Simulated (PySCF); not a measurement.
Predicted microwave data (B3LYP/def2-SVPD in PySCF (dipole) on a GFN2-xTB geometry, gas phase) for one isomer of C4H6F2OS:

| Property | Result |
| --- | --- |
| Rotational constants | A = 3725, B = 901.4, C = 845.7 MHz |
| Dipole components | \|μa\| = 2.26 D, \|μb\| = 2.41 D, \|μc\| = 1.80 D |
| Inertial defect | -98.78 u·Å² |
| κ | -0.96 |

Question: Which structure is it? (One computed conformer of each.)
A. `[CH3:1][S@@:2](=[O:3])/[CH:4]=[CH:5]/[CH:6]([F:7])[F:8]` with C1–S2–C4–C5 -114°, C4–C5–C6–F7 0°
B. `[CH2:1]=[CH:2][S@:3](=[O:4])[CH2:5][CH:6]([F:7])[F:8]` with C1–C2–S3–O4 -3°, C2–S3–C5–C6 168°, S3–C5–C6–F7 -172°

Answer: B. It is C=C[S@](=O)CC(F)F, a near-prolate asymmetric top, point group C1. The candidates at the same level (rigid rotor, commonest isotopes):

| SMILES | A (MHz) | B (MHz) | C (MHz) | μa (D) | μb (D) | μc (D) | Δ (u·Å²) | point group | rotor |
| --- | --- | --- | --- | --- | --- | --- | --- | --- | --- |
| C=C[S@](=O)CC(F)F | 3725 | 901.4 | 845.7 | 2.26 | 2.41 | 1.80 | -98.78 | C1 | near-prolate asymmetric top |
| C[S@@](=O)/C=C/C(F)F | 3845 | 777.7 | 691.7 | 1.10 | 3.27 | 0.84 | -50.60 | C1 | near-prolate asymmetric top |

`C[S@@](=O)/C=C/C(F)F` has C 18 % too low. No structure here is proved a minimum.

Timing: of two timed runs behind this (TDDFT B3LYP/def2-SVPD; inputs of 14 atoms), the shorter took 19 s of wall time and the longer 40 s, on one thread of Arm Neoverse V1 (where recorded). Some hosts were shared, so the times are rough.
